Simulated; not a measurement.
Species: Tl III. Configuration: [Xe] 4f14 5d10 6s1 (the NIST ground configuration).

All-electron calculation, scalar-relativistic Kohn-Sham, PBEsol, spin-unpolarised, spherical densities, finite nucleus; Fermi nuclear charge, rms radius 5.4759 fm. Program: a radial shooting solver on a logarithmic mesh with Libxc functionals.

Energy parts (eV):
total: -550602.50
kinetic: 619702.25
electron-nucleus: -1371531.76
Hartree: 211358.31
exchange-correlation: -10131.29

Orbitals (lengths in bohr, moments of r in powers of bohr; r(max) is where P^2 peaks; r(90%) holds 90 % of the orbital's charge):
orbital	occ.	eigenvalue (eV)	r(90%)	<r^4>	<1/r>	r(max)
1s	2	-85569.11	0.0299	3.762e-07	99.35	0.01004
2s	2	-15251.89	0.107	0.00005456	23.33	0.05817
2p	6	-13127.51	0.102	0.00004490	20.59	0.04833
3s	2	-3654.055	0.261	0.001963	8.646	0.1640
3p	6	-3042.285	0.268	0.002177	7.848	0.1638
3d	10	-2406.686	0.252	0.001672	7.373	0.1334
4s	2	-829.0647	0.561	0.04324	3.719	0.3690
4p	6	-628.4130	0.605	0.05800	3.349	0.3891
4d	10	-392.8037	0.655	0.07872	3.008	0.3955
5s	2	-148.8670	1.25	1.074	1.552	0.8077
4f	14	-132.0233	0.745	0.1373	2.605	0.3578
5p	6	-94.0404	1.46	1.963	1.323	0.9043
5d	10	-33.1961	2.07	8.056	0.9621	1.114
6s	1	-25.4123	3.27	49.28	0.5623	1.993

The highest occupied level is 6s at -25.412 eV. Summed over all electrons, <r^2> = 44.03 bohr^2, which gives a Langevin (diamagnetic) susceptibility term of -34.9 x 10^-6 cm^3/mol. For comparison, the ionisation energy in NIST's Atomic Spectra Database is 29.852 eV (measured). In exact Kohn-Sham theory the highest level is minus the ionisation energy, but local and semilocal functionals leave it too shallow, through self-interaction and a potential that decays too fast; potentials with the right tail come closer. The density falls to 0.001 e/bohr^3 at r = 3.60 bohr.

Beside tabulated values, note that spin-unpolarised runs miss the spin-polarisation part of the exchange energy of open shells, and scalar-relativistic runs lack spin-orbit coupling.

The calculation behind this took 0.14 s (wall time) on one thread (processor not recorded).
